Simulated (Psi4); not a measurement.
H$_{2}$O$_{2}$Zn, singlet, at a GFN2-xTB geometry (such geometries of metal compounds can be far from the true shape).

Here is a job for Psi4.
```
memory 2 GB

molecule mol {
0 1
  Zn   -0.000436    0.169482    0.031072
  O     1.253232   -0.157725   -1.081838
  H     1.826601    0.515612   -1.441727
  O    -1.251444   -0.537476    0.954383
  H    -1.827828   -0.038460    1.529206
}

set basis sto-3g
set reference rks

energy('b3lyp')
print_variables()
```

### Question
What does this run give for the nuclear repulsion energy, number of basis functions, dipole moment, total energy?

### Answer

```json
{
  "nuclear_repulsion_energy": "183.5933 Eh",
  "number_of_basis_functions": "30",
  "dipole_moment": "1.16 D",
  "total_energy": "-1908.1818 Eh"
}
```
